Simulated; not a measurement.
`OC(F)([SiH3])[SeH]` + GeH₄ → `[GeH3][SeH]` + `OC(F)[SiH3]` at 600 K and 1 bar (formal exchange of groups at the Se–C bond).

Program: an electronic-structure code. Geometries: PBE0-D4/def2-TZVP. ΔE: electronic, gas phase. CBS: MP2 limit from def2 TZ/QZ plus the TZ coupled-cluster correction, frozen cores. For Ge, Se outer-core shells are correlated without core-valence functions, which leaves a few kJ/mol of doubt a bond. Scalar relativity is left out up to krypton. One conformer a species, not always the lowest.

```tsv
species	CCSD(T)/CBS energy (Eh)	H − E (kJ/mol)	S (J/(mol·K))
`OC(F)([SiH3])[SeH]`	-2905.77943	214.1	461.1
GeH₄	-2078.49493	105.8	256.4
`[GeH3][SeH]`	-4479.23116	121.4	357.3
`OC(F)[SiH3]`	-505.08050	207.3	389.8
```

H − E and S are ideal-gas, rigid-rotor, harmonic terms from PBE0-D4/def2-TZVP, for one conformer and one mirror image of each species. 1 Eh = 2625.50 kJ/mol, R = 8.31446 J/(mol·K).

Q: By hand: ΔE, ΔH, ΔS and ΔG.

A: ΔE = (-4479.23116) + (-505.08050) − (-2905.77943) − (-2078.49493) = -0.03730 Eh = -97.9 kJ/mol. Δ(H − E) = 121.4 + 207.3 − 214.1 − 105.8 = 8.8, so ΔH = -89.1 kJ/mol. ΔS = 357.3 + 389.8 − 461.1 − 256.4 = 29.6 J/(mol·K). ΔG = -89.1 − 600 × (29.6)/1000 = -106.9 kJ/mol.

Q: By hand: the equilibrium constant, and the temperature at which ΔG would vanish if ΔH and ΔS stayed fixed.

A: log₁₀ K = −ΔG/(RT ln 10) = 9.3. ΔH and −TΔS have one sign here, so there is no such temperature.

ΔH outweighs TΔS. A doubt of 5 kJ/mol in ΔE shifts log₁₀ K by 0.4 here. Other conformers and mirror images would add mixing entropy, several J/(mol·K) or more a flexible species. These are equilibria of isolated gas molecules and say nothing of rates. Largest T1 diagnostic: 0.012 (customary marks: 0.02 for closed shells, 0.045 for open ones).

Wall times of runs on species here (5 to 10 atoms): PBE0-D4/def2-TZVP relaxation (4 runs), 2.5 to 42 s each; PBE0-D4/def2-TZVP vibrational analysis (4 runs), 17 s to 2.7 min each. They ran on 2 to 4 threads of various AMD EPYC and Arm Neoverse processors (where recorded). Some hosts were shared, so the times are rough. The program was a development build.
